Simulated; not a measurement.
Species: C3H2O3, charge 0, singlet. C3H2O3 (1,3-dioxol-2-one, SMILES c1(occo1)=O).
B3LYP-D3(BJ)/def2-TZVP minimum from the program:
```xyz
8

O      1.9459    -0.0062     0.3247
C      0.7774    -0.0025     0.1297
O      0.0317     1.0642    -0.2984
C     -1.2802     0.6419    -0.3957
C     -1.3433    -0.6335    -0.0422
O     -0.0735    -1.0641     0.2915
H     -2.0112     1.3573    -0.7212
H     -2.1448    -1.3441     0.0276
```

Wanted: enthalpy of formation at 298 K (by atomisation, with harmonic B3LYP-D3(BJ) thermal terms and the atoms' measured values of the G2/97 table; no spin-orbit terms), in kcal/mol. Open shells are spin-unrestricted; no spin-orbit coupling. CBS(X,Y): correlation extrapolated as X^-3, Hartree-Fock from the larger set. A bracket is a step between two methods taken in the basis named. The functionals are non-relativistic, so their misses hold any scalar relativity. Double hybrids freeze cores in their MP2 part. 'core' is core correlation in cc-pwCVTZ, 'X2C' scalar relativity in cc-pVTZ-DK, both at CCSD(T). For partners of very few electrons the exact lower level stands in for a higher one.

Measured: -100.0 kcal/mol, -418.6 kJ/mol (CRC Handbook, as tabulated in the package chemicals); atomic spin-orbit terms, which the calculations lack, would raise the computed values.

Question: What does PBE/def2-TZVPD give here, and how do the other levels compare?

Answer: PBE gives -144.0 kcal/mol, 44.0 kcal/mol below it. Errors of the others: r2SCAN/def2-TZVPD -4.3; B3LYP/def2-TZVPD 14.0; PBE0/def2-TZVPD -3.7; wB97M-V/def2-TZVPD 1.3; B2PLYP/def2-TZVPD 14.3; CCSD(T)/CBS(cc-pVTZ,cc-pVQZ) + core + X2C 4.6; CCSD(T)/CBS(cc-pVTZ,cc-pVQZ) + [CCSDT(Q) - CCSD(T)]/cc-pVDZ + core + X2C 3.1 kcal/mol. Nearer than PBE: r2SCAN/def2-TZVPD, B3LYP/def2-TZVPD, PBE0/def2-TZVPD, wB97M-V/def2-TZVPD, B2PLYP/def2-TZVPD, CCSD(T)/CBS(cc-pVTZ,cc-pVQZ) + core + X2C, CCSD(T)/CBS(cc-pVTZ,cc-pVQZ) + [CCSDT(Q) - CCSD(T)]/cc-pVDZ + core + X2C. The highest level lies far from the tabulated value, which was not checked at its source: the ring is rigid and has no other conformer, so missing terms (such as the rest of the basis-set limit) or a fault of the table are possible.
